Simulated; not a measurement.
`COB(N)O` + `[OH][Al]([SH])[SH]` → `COB(N)S` + `[OH][Al]([OH])[SH]`  (redistribution)

Program: an electronic-structure code. Geometries: PBE0-D4/def2-TZVP. ΔE: electronic, gas phase. CCSD(T)/CBS is the MP2 limit (def2-TZVPP, def2-QZVPP) plus CCSD(T) − MP2 in def2-TZVPP, frozen cores. This one scheme is used for every species. DFT in def2-TZVPP. B3LYP here is the variant with VWN-RPA as its local correlation; programs differ in this. One conformer a species, not always the lowest.

Question: Is it downhill or uphill in electronic energy at CCSD(T)/CBS, and by how much? (Estimate.)

Answer: The calculation gave: Uphill: ΔE = +37.7 kJ/mol.

Question: What do these levels give: PBE-D4, r2SCAN0-D4, PBE, B3LYP, CAM-B3LYP, HF/def2-QZVPP? (Estimate.)

Answer: The calculation gave: PBE-D4 36.9, r2SCAN0-D4 41.7, PBE 38.0, B3LYP 38.5, CAM-B3LYP 38.6, HF/def2-QZVPP 50.2 kJ/mol.

Largest T1 diagnostic among the species: 0.012.

From r2SCAN to r2SCAN0 (25 % exact exchange), in def2-TZVPP and without D4, ΔE moves by +3.5 kJ/mol. At CCSD(T), def2-SVP lies +11.2 kJ/mol from the extrapolated value and def2-TZVPP +0.8 kJ/mol.

Wall-clock times of runs on species here (7 to 11 atoms): PBE-D4/def2-TZVPP single point (4 runs), 1.9 to 5.5 s each; PBE0-D4/def2-TZVP vibrational analysis (3 runs), 75 s to 2.3 min each. They ran on 2 to 4 threads of Arm Neoverse V1 (where recorded). Some hosts were shared, so the times are rough. The program was a development build.
